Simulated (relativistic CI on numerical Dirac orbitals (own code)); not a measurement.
# Sg29+: what numerical and physical settings do to a radial Dirac CI calculation

Reference input:

```
atom Sg  Z=106  charge=29  electrons=77
nucleus A=269  rms_radius_fm=5.9666
hamiltonian dirac-coulomb  breit=on  qed=on  c_scale=1
orbitals kli  potential=per-configuration
slater_scale 1
correlation none
mixing on
grid step=0.0125 r_max=6.7
scf mixing=0.4 start=green max_iterations=150 tolerance=2e-08 node_fill=0.05
configurations
  [Xe] 4f14 5d9
  [Xe] 4f14 5d8 5f
end
```

Computed lowest total energy -40279.55041 Ha, first excitation 207928.2 cm⁻¹, 24 SCF steps. Runs with settings changed; * marks those that are bad on purpose:

```csv
Changed,Outcome,Lowest level,ΔE (Ha),First excitation (cm⁻¹),SCF steps,Message
"Breit term off, iteration limit 30",converged,5d⁹ ²D5/2,-64,211174.6,24,
start potential previous,converged,5d⁹ ²D5/2,2.52e-09,207928.2,20,
Breit term off,converged,5d⁹ ²D5/2,-64,211174.6,24,
grid step 0.08 *,converged,5d⁹ ²D5/2,0.0206,207865.8,24,
charge 28 *,refused,,,,0,"configuration [Xe] 4f14 5d9 has 77 electrons, the ion has 78"
```
